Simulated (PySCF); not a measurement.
Job file and geometry (Å, from GFN2-xTB) of an NMR shielding run on `C#C[SiH2][SiH2][SiH2]O[SiH3]`, C$_{2}$H$_{10}$OSi$_{4}$, PySCF, GIAO PBE0/pcSseg-1 NMR shielding, non-relativistic, gas phase; density fitting, a coarse starting grid and PySCF grid level 2 are the driver's defaults:

```
$ OMP_NUM_THREADS=1 python probes_run.py task.json out

{"job": {"kind": "nmr", "xc": "PBE0", "basis": "pcSseg-1"}, "charge": 0, "multiplicity": 1}
C     -4.268360     0.743764     1.127765
C     -3.182494     0.895905     0.633395
Si    -1.504574     1.084071    -0.129950
Si    -0.675761    -0.980022    -0.815958
Si     1.155554    -1.756061     0.348661
O      2.327686    -0.638876     0.162696
Si     3.120544     0.722477    -0.176558
H     -5.220054     0.620965     1.560913
H     -0.677477     1.724485     0.907200
H     -1.693965     2.078545    -1.199228
H     -1.749405    -1.990031    -0.766219
H     -0.380350    -0.886091    -2.261394
H      1.798496    -2.994711    -0.103220
H      0.965251    -1.847024     1.802452
H      2.548288     1.267934    -1.409176
H      4.518321     0.335506    -0.341162
H      2.911304     1.631195     0.948797
```

**Question.** Write the output of this run.

**Answer.** 
```
coarse grid: 15960 points
cycle   1  E = -1314.5006323694  dE =  4.550e-01  |g| = 8.324e-01  |ddm| = 3.816e+00
cycle   2  E = -1314.2734819353  dE =  2.272e-01  |g| = 1.357e+00  |ddm| = 1.995e+00
cycle   3  E = -1314.6282491863  dE = -3.548e-01  |g| = 1.284e-01  |ddm| = 1.441e+00
cycle   4  E = -1314.6313677011  dE = -3.119e-03  |g| = 4.662e-02  |ddm| = 1.692e-01
cycle   5  E = -1314.6318868914  dE = -5.192e-04  |g| = 2.010e-02  |ddm| = 6.330e-02
cycle   6  E = -1314.6319838381  dE = -9.695e-05  |g| = 6.288e-03  |ddm| = 1.731e-02
cycle   7  E = -1314.6319937778  dE = -9.940e-06  |g| = 7.529e-04  |ddm| = 5.475e-03
final grid: 135048 points
cycle   8  E = -1314.6819413533  dE = -1.423e-05  |g| = 7.561e-03  |ddm| = 2.333e-02
cycle   9  E = -1314.6819285993  dE =  1.275e-05  |g| = 1.133e-02  |ddm| = 1.457e-02
cycle  10  E = -1314.6819515216  dE = -2.292e-05  |g| = 9.804e-04  |ddm| = 8.968e-03
cycle  11  E = -1314.6819517154  dE = -1.938e-07  |g| = 3.337e-04  |ddm| = 1.080e-03
cycle  12  E = -1314.6819517378  dE = -2.238e-08  |g| = 1.656e-04  |ddm| = 3.340e-04
cycle  13  E = -1314.6819517448  dE = -6.980e-09  |g| = 1.950e-05  |ddm| = 1.285e-04
cycle  14  E = -1314.6819517449  dE = -8.504e-11  |g| = 3.788e-06  |ddm| = 2.740e-05
converged SCF energy = -1314.6819517449

GIAO shielding tensors (ppm)
atom      isotropic    diamagn.    paramagn.     s11        s22        s33       span
  0 C       80.336     259.789    -179.453     -3.645     -2.288    246.940    250.585
  1 C      102.462     259.170    -156.708      5.176     11.940    290.269    285.094
  2 Si     450.639     880.751    -430.111    430.423    454.227    467.269     36.846
  3 Si     479.127     882.721    -403.594    455.881    480.649    500.851     44.971
  4 Si     372.768     878.974    -506.206    312.252    353.770    452.282    140.030
  5 O      343.949     399.879     -55.930    232.962    398.773    400.112    167.150
  6 Si     393.428     879.967    -486.539    353.582    362.513    464.190    110.608
  7 H       29.727      32.747      -3.021     24.615     24.696     39.870     15.256
  8 H       27.187      30.365      -3.178     23.135     26.593     31.833      8.699
  9 H       27.130      28.508      -1.378     23.144     25.847     32.400      9.256
 10 H       28.423      30.211      -1.788     24.523     26.667     34.078      9.555
 11 H       28.066      30.414      -2.348     24.886     25.718     33.594      8.708
 12 H       25.889      28.113      -2.223     22.053     24.787     30.829      8.775
 13 H       25.973      29.608      -3.635     22.696     24.886     30.336      7.640
 14 H       26.831      30.824      -3.993     23.357     26.226     30.909      7.552
 15 H       26.669      27.814      -1.145     23.015     24.791     32.202      9.188
 16 H       26.693      30.064      -3.371     23.381     25.253     31.446      8.065
```

**Question.** Turn these shieldings into chemical shifts. Chemical shifts δ = σref − σ; 13C (σref 186.93) and 29Si (σref 349.16) and 1H (σref 31.72) against TMS; 17O (σref 336.08) against H2O, all at this level.

**Answer.** Averaging equivalent atoms: C 0: 106.6; C 1: 84.5; Si 4: -23.6; Si 6: -44.3; Si 2: -101.5; Si 3: -130.0; O 5: -7.9; H 12/13: 5.79; H 14/15/16: 4.99; H 8/9: 4.56; H 10/11: 3.47; H 7: 1.99 ppm. Experimental scales use liquid or dissolved standards, which lie at an offset from isolated H2O (liquid H2O: subtract about 36 ppm).

Size and cost of the density-fitted run: 197 basis functions, 49 s wall time on 1 thread of an Arm Neoverse V1, shared host; peak memory 0.86 GiB.
